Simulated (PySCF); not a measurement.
Isomers of C4H7FO3.

All values: CAM-B3LYP/def2-SVPD (PySCF) at GFN2-xTB geometries, gas phase, one conformer each. Core orbitals are frozen in the response; Δα² is half the sum of the squared differences of the principal polarisabilities.

Problem. Rank by HOMO–LUMO gap, lowest first.
A. `[CH3:1][O:2][C@@H:3]1[CH2:4][O:5][C@@H:6]([F:7])[O:8]1` with C1–O2–C3–C4 -178°, O2–C3–C4–O5 -105°, C3–C4–O5–C6 -28°, C4–O5–C6–F7 -85°, O5–C6–O8–C3 -24°
B. `[F:1][CH2:2][O:3][CH:4]1[O:5][CH2:6][CH2:7][O:8]1` with F1–C2–O3–C4 71°, C2–O3–C4–O5 -171°, O3–C4–O5–C6 -84°, C4–O5–C6–C7 -25°, O5–C6–C7–O8 5°, C6–C7–O8–C4 16°
C. `[CH3:1][O:2][C@@H:3]1[O:4][CH2:5][O:6][C@@H:7]1[F:8]` with C1–O2–C3–O4 -70°, O2–C3–O4–C5 -96°, C3–O4–C5–O6 -37°, O4–C5–O6–C7 38°, C5–O6–C7–F8 95°

Solution. B (10.81 eV), C (10.94 eV), A (11.19 eV).

Problem. Rank by polarisability anisotropy Δα, lowest first.
A. `[CH3:1][O:2][C@@H:3]1[CH2:4][O:5][C@@H:6]([F:7])[O:8]1` with C1–O2–C3–C4 -178°, O2–C3–C4–O5 -105°, C3–C4–O5–C6 -28°, C4–O5–C6–F7 -85°, O5–C6–O8–C3 -24°
B. `[CH3:1][O:2][C@@H:3]1[O:4][CH2:5][O:6][C@@H:7]1[F:8]` with C1–O2–C3–O4 -70°, O2–C3–O4–C5 -96°, C3–O4–C5–O6 -37°, O4–C5–O6–C7 38°, C5–O6–C7–F8 95°
C. `[F:1][CH2:2][O:3][CH:4]1[O:5][CH2:6][CH2:7][O:8]1` with F1–C2–O3–C4 71°, C2–O3–C4–O5 -171°, O3–C4–O5–C6 -84°, C4–O5–C6–C7 -25°, O5–C6–C7–O8 5°, C6–C7–O8–C4 16°

Solution. B (1.70 Å³), A (2.08 Å³), C (2.34 Å³).

All values together:

| SMILES | μ (D) | HOMO (eV) | LUMO (eV) | α (Å³) | Δα (Å³) |
| --- | --- | --- | --- | --- | --- |
| CO[C@@H]1CO[C@@H](F)O1 | 2.40 | -9.93 | 1.26 | 8.83 | 2.08 |
| CO[C@@H]1OCO[C@H]1F | 2.31 | -9.61 | 1.22 | 8.82 | 1.74 |
| CO[C@@H]1CO[C@H](F)O1 | 2.71 | -9.85 | 1.21 | 8.79 | 1.72 |
| F[C@H]1COCOCO1 | 1.36 | -9.53 | 1.31 | 8.81 | 1.72 |
| FCOC1OCCO1 | 3.20 | -9.63 | 1.18 | 8.75 | 2.34 |
| CO[C@@H]1OCO[C@@H]1F | 2.24 | -9.76 | 1.18 | 8.81 | 1.70 |

Conformers: `[CH3:1][O:2][C@@H:3]1[CH2:4][O:5][C@@H:6]([F:7])[O:8]1` with C1–O2–C3–C4 -178°, O2–C3–C4–O5 -105°, C3–C4–O5–C6 -28°, C4–O5–C6–F7 -85°, O5–C6–O8–C3 -24°; `[CH3:1][O:2][C@@H:3]1[O:4][CH2:5][O:6][C@H:7]1[F:8]` with C1–O2–C3–O4 -68°, O2–C3–O4–C5 -91°, C3–O4–C5–O6 -14°, O4–C5–O6–C7 -5°, C5–O6–C7–F8 -97°; `[CH3:1][O:2][C@@H:3]1[CH2:4][O:5][C@H:6]([F:7])[O:8]1` with C1–O2–C3–C4 180°, O2–C3–C4–O5 -122°, C3–C4–O5–C6 20°, C4–O5–C6–F7 86°, O5–C6–O8–C3 33°; `[F:1][C@H:2]1[CH2:3][O:4][CH2:5][O:6][CH2:7][O:8]1` with F1–C2–C3–O4 -170°, C2–C3–O4–C5 -54°, C3–O4–C5–O6 74°, O4–C5–O6–C7 -91°; `[F:1][CH2:2][O:3][CH:4]1[O:5][CH2:6][CH2:7][O:8]1` with F1–C2–O3–C4 71°, C2–O3–C4–O5 -171°, O3–C4–O5–C6 -84°, C4–O5–C6–C7 -25°, O5–C6–C7–O8 5°, C6–C7–O8–C4 16°; `[CH3:1][O:2][C@@H:3]1[O:4][CH2:5][O:6][C@@H:7]1[F:8]` with C1–O2–C3–O4 -70°, O2–C3–O4–C5 -96°, C3–O4–C5–O6 -37°, O4–C5–O6–C7 38°, C5–O6–C7–F8 95°.

Cost: 6 timed runs behind this (TDDFT CAM-B3LYP/def2-SVPD; inputs of 15 atoms) took 1.7 to 1.8 min of wall time each (median 1.8 min), on one thread of Arm Neoverse N1. The hosts were shared, so the times are rough.
